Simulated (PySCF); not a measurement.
## Steps of a relaxation of [LrF2]+

[LrF2]+ (singlet). PySCF 2.14.0, RKS PBE0, Lr Stuttgart RSC 1997 with ECP60, F def2-SVP; non-relativistic Hamiltonian with scalar-relativistic core potentials where named; density fitting; no spin-orbit coupling. Origin of the start: template. Columns: position (Å) and force (eV/Å). Energies are counted from the last step; some of the 6 steps are shown. Forces carry noise of the integration grid, about 0.01 to 0.03 eV/Å.

Run from Python with OMP_NUM_THREADS=2. Where DIIS fails, smearing, a level shift and second-order steps follow.
It took 29 s on 2 threads of Arm Neoverse V1, with other jobs on the host, from the converged density of the start.

```xyz
3
step 0  E = 0.554 eV
Lr    0.0000    0.0000   -0.1065     0.00    0.00    1.48
F     1.8792    0.0000    0.7345    -2.43    0.00   -0.74
F    -1.8792    0.0000    0.7345     2.43    0.00   -0.74
```

```xyz
3
step 2  E = 0.040 eV
Lr    0.0000    0.0000   -0.2433     0.00    0.00   -0.04
F     1.6357    0.0000    0.8029    -0.35    0.00    0.02
F    -1.6357    0.0000    0.8029     0.35    0.00    0.02
```

```xyz
3
step 3  E = 0.003 eV
Lr    0.0000    0.0000   -0.3324     0.00    0.00    0.39
F     1.5338    0.0000    0.8475    -0.22    0.00   -0.20
F    -1.5338    0.0000    0.8475     0.22    0.00   -0.20
```

Problem. Where does the relaxation end?

Solution. It converges at step 5 in C2v:
```xyz
3
step 5  E = 0
Lr    0.0000    0.0000   -0.3245
F     1.5306    0.0000    0.8435
F    -1.5306    0.0000    0.8435
```

Problem. How did the contacts change?

Solution. 
```csv
contact,start (Å),end (Å)
Lr1–F2 (F),2.059,1.925
Lr1–F3 (F),2.059,1.925
```


No other spin state of this charge was computed.
